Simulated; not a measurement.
Program: an electronic-structure code.

Input:

```yaml
crystal:
  lattice:
    - [5.727565, 0.0, 0.0]
    - [4.295674, 7.440325, 0.0]
    - [0.0, 0.0, 17.676537]
  atoms:
    - { symbol: Al, position: [0.1666667, 0.1111111, 0.0565722] }
    - { symbol: Al, position: [0.6666667, 0.1111111, 0.0565722] }
    - { symbol: Al, position: [0.1666667, 0.4444444, 0.0565722] }
    - { symbol: Al, position: [0.6666667, 0.4444444, 0.0565722] }
    - { symbol: Al, position: [0.1666667, 0.7777778, 0.0565722] }
    - { symbol: Al, position: [0.6666667, 0.7777778, 0.0565722] }
    - { symbol: Al, position: [-0.1666667, 0.2222222, 0.1888531] }
    - { symbol: Al, position: [0.3333333, 0.2222222, 0.1888531] }
    - { symbol: Al, position: [-0.1666667, 0.5555556, 0.1888531] }
    - { symbol: Al, position: [0.3333333, 0.5555556, 0.1888531] }
    - { symbol: Al, position: [-0.1666667, 0.8888889, 0.1888531] }
    - { symbol: Al, position: [0.3333333, 0.8888889, 0.1888531] }
    - { symbol: Al, position: [0.0, 0.0, 0.321134] }
    - { symbol: Al, position: [0.5, 0.0, 0.321134] }
    - { symbol: Al, position: [0.0, 0.3333333, 0.321134] }
    - { symbol: Al, position: [0.5, 0.3333333, 0.321134] }
    - { symbol: Al, position: [0.0, 0.6666667, 0.321134] }
    - { symbol: Al, position: [0.5, 0.6666667, 0.321134] }
    - { symbol: B, position: [0.4915737, 0.3377655, 0.5548523] }
    - { symbol: H, position: [0.2645552, 0.4582299, 0.5649504] }
    - { symbol: H, position: [0.5378975, 0.1864225, 0.5649504] }
    - { symbol: H, position: [0.6722684, 0.368644, 0.5649504] }
basis:
  ecutwfc: 420.0
kpoints:
  mp_grid: { grid: [3, 2, 1] }
hamiltonian:
  xc: pbe
  dispersion: d3bj
  pseudopotentials: { kind: paw, paw: { folder: soft_1 } }
scf:
  occupations: { method: fermi_dirac, width: 0.1 }
  lower_state_search: "off"
  max_iter: 100
md:
  timestep: 0.5
  n_steps: 25
  ensemble: langevin
  initial_velocities: zero
  seed: 715556
  initial_site_velocities:
    - { site: 18, velocity: [0.0, 0.0, -0.118106] }
    - { site: 19, velocity: [0.0, 0.0, -0.118106] }
    - { site: 20, velocity: [0.0, 0.0, -0.118106] }
    - { site: 21, velocity: [0.0, 0.0, -0.118106] }
  constraints: [{ sites: [0, 1, 2, 3, 4, 5] }]
```

Command:

```bash
$ dft run input.yaml --threads 1 --pin off --max-ram 3072MiB --backend cpu --events-out ev --progress --plain --runs-dir out
```

**Question.** Does this input run?

**Answer.** The program refused the input.

```
Error: YAML parse error: error: line 44 column 13: unknown variant `langevin`, expected one of nve, nve_milne, nvt_langevin, nvt_nose_hoover, npt_langevin
  --> <input>:44:13
   |
42 |   timestep: 0.5
43 |   n_steps: 25
44 |   ensemble: langevin
   |             ^ unknown variant `langevin`, expected one of nve, nve_milne, nvt_langevin, nvt_nose_hoover, npt_langevin
45 |   initial_velocities: zero
46 |   seed: 715556
```

Timing: the PBE-D3(BJ) dynamics run behind this (22 atoms in its input) lasted 0.02 s of wall time on one thread of Arm Neoverse V2. The host was shared with other jobs. The program was a development build.
